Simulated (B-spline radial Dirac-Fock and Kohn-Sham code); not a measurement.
Binding energies of Th¹³⁺

System: Th¹³⁺ in the configuration [Xe] 4f14 5d9; nuclear rms radius 5.7848 fm (A = 232).

Level of theory: relaxed Dirac-Fock hole states (ΔSCF) with Breit and QED corrections and a finite nucleus; an atomic code on a B-spline grid. Correlation energy is missing from these numbers. Energies are counted from the vacuum level. Subshells whose hole state is unreliable or did not converge are left out.

All terms are in eV, carry their sign (relaxation lowers the binding energy) and add up to the binding energy; ⟨r⟩ is the mean radius of the orbital in the initial state.

```tsv
subshell	−ε (Koopmans)	relaxation	Gaunt	retardation	self-energy	vacuum polarisation	binding energy	⟨r⟩ (bohr)
K	110639.6	-96.08	-491.64	47.28	-312.37	75.54	109862.3	0.014
L1	20843.2	-55.13	-59.01	4.53	-50.29	11.67	20695.0	0.058
L2	20063.9	-60.77	-99.88	9.74	-3.86	1.25	19910.4	0.048
L3	16626.5	-55.14	-64.07	15.05	-4.56	-0.35	16517.5	0.057
M1	5454.6	-28.58	-11.54	0.87	-11.81	2.72	5406.3	0.152
M2	5101.8	-30.09	-19.65	1.59	-1.21	0.32	5052.8	0.143
M3	4305.9	-27.02	-12.15	3.01	-1.21	-0.11	4268.5	0.161
M4	3746.2	-30.58	-8.78	0.85	0.75	-0.12	3708.3	0.139
N1	1563.3	-10.24	-2.63	0.20	-3.12	0.72	1548.3	0.331
N2	1404.4	-10.36	-4.55	0.36	-0.27	0.08	1389.7	0.330
N3	1196.4	-8.81	-2.55	0.72	-0.27	-0.03	1185.4	0.365
N4	941.0	-8.99	-1.43	0.12	0.21	-0.03	930.9	0.363
N6	565.8	-9.23	0.08	-0.08	0.18	-0.02	556.7	0.366
N7	556.0	-8.98	0.35	-0.07	0.14	-0.02	547.5	0.371
O1	505.0	-1.89	-0.60	0.04	-0.77	0.18	502.0	0.697
O2	441.4	-1.76	-0.99	0.07	-0.05	0.02	438.7	0.724
O3	392.3	-1.37	-0.53	0.16	-0.05	-0.01	390.5	0.792
O4,5	290.4	-1.05	-0.14	0.02	0.04	-0.01	289.2	0.894
```

For the deepest level, K (1s), the Breit terms make up -0.404 % of the binding energy, QED -0.216 % and orbital relaxation -0.087 %.

Spin-orbit splittings: 2p 3393.0 eV, 3p 784.3 eV, 4p 204.2 eV, 4f 9.29 eV, 5p 48.20 eV.

Going to the tabulated ground configuration of the next ion removes an electron from O4,5 (5d), computed at 289.2 eV. NIST lists 285 ± 3 eV as the ionisation energy of this species (theoretical), -4.23 eV from the computed value. Where a p, d or f shell is open in either ion the computed value averages over both j values and all terms, while the table refers to the lowest levels; that difference holds spin-orbit splitting (largest in heavy or highly charged ions), term energies where several electrons share open shells, and correlation, and it can reach 10 % or more.
